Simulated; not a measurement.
Reactions of `[CH3][SnH]([OH])[F]`.

Gas-phase electronic energies from the program, PBE0-D4/def2-TZVP geometries. CBS: MP2 limit from def2 TZ/QZ plus the TZ coupled-cluster correction, frozen cores. Elements past krypton have def2 core potentials. For Br, Sn outer-core shells are correlated without core-valence functions, which leaves a few kJ/mol of doubt a bond. Scalar relativity is left out up to krypton. Each species was taken in one conformer, which may not be the lowest.

(1) Order these by ΔE at CCSD(T)/CBS, lowest first. (An estimate is asked.)
A. `[CH3][SnH]([OH])[F]` + `[NH2][Al]([Br])[Br]` → `[CH3][SnH]([NH2])[F]` + `[OH][Al]([Br])[Br]`
B. `[CH3][SnH]([OH])[F]` + `C=N[SiH2]C` → `C=[N][SnH]([CH3])[OH]` + `C[SiH2]F`
C. `[CH3][SnH]([OH])[F]` + `CBN(C)C` → `C[N](C)[SnH]([OH])[F]` + `CBC`
D. `[CH3][SnH]([OH])[F]` + `CCB(F)F` → `[OH][SnH2][F]` + `CC(C)B(F)F`
E. `[CH3][SnH]([OH])[F]` + `OCS` → `[CH3][SnH]([OH])[OH]` + `FCS`
F. `[CH3][SnH]([OH])[F]` + `O[SiH2]S[SiH2]Cl` → `[CH3][SnH2][F]` + `O[SiH](O)S[SiH2]Cl`

Largest T1 diagnostic: 0.014, for `[OH][SnH2][F]`.

Answers

(1) F (-17.7 kcal/mol), B (-7.5 kcal/mol), A (-2.4 kcal/mol), E (+7.2 kcal/mol), D (+11.4 kcal/mol), C (+32.8 kcal/mol).

Wall times of runs on species here: PBE0-D4/def2-TZVP vibrational analysis (16 runs), 35 s to 3.2 min each. They ran on 2 to 4 threads of various AMD EPYC, Arm Neoverse and Intel Xeon processors (where recorded), plus one NVIDIA H100 GPU for 2 of the runs. Some shared hosts and GPUs; development build.
